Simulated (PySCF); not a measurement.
Compound: C6HF5.
Numbering: `[F:1][c:2]1[cH:3][c:4]([F:5])[c:6]([F:7])[c:8]([F:9])[c:10]1[F:11]` (hydrogens: H12 on C3)

Computed with PBE0-D3(BJ)/def2-TZVP geometry optimisation, gas phase (PySCF 2.14.0).

Q: What internal coordinates does the optimisation give?

A: 
```json
{"bond": "F1–C2, C4–F5", "length (Å)": "1.328"}
{"bond": "C2–C3, C3–C4", "length (Å)": "1.380"}
{"bond": "C6–F7, C10–F11", "length (Å)": "1.324"}
{"bond": "C6–C8, C8–C10", "length (Å)": "1.387"}
{"bond": "C8–F9", "length (Å)": "1.321"}
{"bond": "C2–C10, C4–C6", "length (Å)": "1.385"}
{"bond": "C3–H12", "length (Å)": "1.082"}
```

Bonds in one row agree within 0.01 Å and their mean is given. A selection of angles:
```json
{"angle": "F1–C2–C3", "degrees": "120.1"}
{"angle": "F1–C2–C10", "degrees": "118.7"}
{"angle": "C3–C2–C10", "degrees": "121.2"}
{"angle": "C2–C3–C4", "degrees": "118.8"}
{"angle": "C4–C6–F7", "degrees": "120.9"}
{"angle": "C4–C6–C8", "degrees": "119.2"}
{"angle": "F7–C6–C8", "degrees": "119.9"}
{"angle": "C6–C8–F9", "degrees": "119.8"}
{"angle": "C6–C8–C10", "degrees": "120.4"}
```

The 6-membered ring C2–C3–C4–C6–C8–C10 has internal angles of 118.8° to 121.2° (sum 720°, against 720° for a flat polygon); it is planar, 0.00 Å rms from its mean plane, widest ring torsion 0°. The 11 heavy atoms lie in one plane (0.001 Å rms).

Point group: C2v (every atom within 0.08 Å of its image). Not checked by PBE0-D3(BJ)/def2-TZVP frequencies.

On 2 threads, Intel Xeon at 2.50 GHz (x86_64), shared host, this took 18 min wall, 28 min CPU and 2.6 GiB of memory at its peak. That covers the optimisation of the geometry.
